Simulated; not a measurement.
`CO[SiH2]OC` + H–F → `CO[SiH2]F` + CH₃OH at 400 K and 1 bar (ligand exchange at the Si–O bond).

Program: an electronic-structure code. Geometries: PBE0-D4/def2-TZVP. ΔE: electronic, gas phase. CCSD(T)/CBS is the MP2 limit (def2-TZVPP, def2-QZVPP) plus CCSD(T) − MP2 in def2-TZVPP, frozen cores. This one scheme is used for every species. Each species was taken in one conformer, which may not be the lowest.

| species | CCSD(T)/CBS energy (Eh) | H − E (kJ/mol) | S (J/(mol·K)) |
| --- | --- | --- | --- |
| `CO[SiH2]OC` | -520.40828 | 305.0 | 400.6 |
| H–F | -100.39570 | 36.5 | 182.2 |
| `CO[SiH2]F` | -505.20189 | 191.9 | 345.4 |
| CH₃OH | -115.61712 | 151.2 | 252.6 |

H − E and S are ideal-gas, rigid-rotor, harmonic terms from PBE0-D4/def2-TZVP, for one conformer and one mirror image of each species. 1 Eh = 2625.50 kJ/mol, R = 8.31446 J/(mol·K).

By hand: ΔE, ΔH, ΔS and ΔG.

ΔE = (-505.20189) + (-115.61712) − (-520.40828) − (-100.39570) = -0.01503 Eh = -39.5 kJ/mol. Δ(H − E) = 191.9 + 151.2 − 305.0 − 36.5 = 1.6, so ΔH = -37.9 kJ/mol. ΔS = 345.4 + 252.6 − 400.6 − 182.2 = 15.2 J/(mol·K). ΔG = -37.9 − 400 × (15.2)/1000 = -44.0 kJ/mol.

By hand: the equilibrium constant, and the temperature at which ΔG would vanish if ΔH and ΔS stayed fixed.

log₁₀ K = −ΔG/(RT ln 10) = 5.7. ΔH and −TΔS have one sign here, so there is no such temperature.

ΔH outweighs TΔS. A doubt of 5 kJ/mol in ΔE shifts log₁₀ K by 0.7 here. Other conformers and mirror images would add mixing entropy, several J/(mol·K) or more a flexible species. Modes under 60 cm⁻¹, often nearly free rotors, make the harmonic entropy too high. These are equilibria of isolated gas molecules and say nothing of rates. Largest T1 diagnostic: 0.011 (customary marks: 0.02 for closed shells, 0.045 for open ones).

Wall-clock times of runs on species here (2 to 13 atoms): PBE0-D4/def2-TZVPP single point (4 runs), 0.15 to 3.3 s each on 2 to 4 threads; MP2/def2-QZVPP single point (2 runs), 22 to 27 s each on 2 to 4 threads; CCSD(T)/def2-QZVPP single point (2 runs), 0.75 to 87 s each on 2 threads; PBE0-D4/def2-TZVP vibrational analysis (4 runs), 1.2 s to 3.4 min each on 2 to 4 threads. The processor was Intel Xeon Platinum 8259CL (where recorded). Some hosts were shared, so the times are rough. The program was a development build.
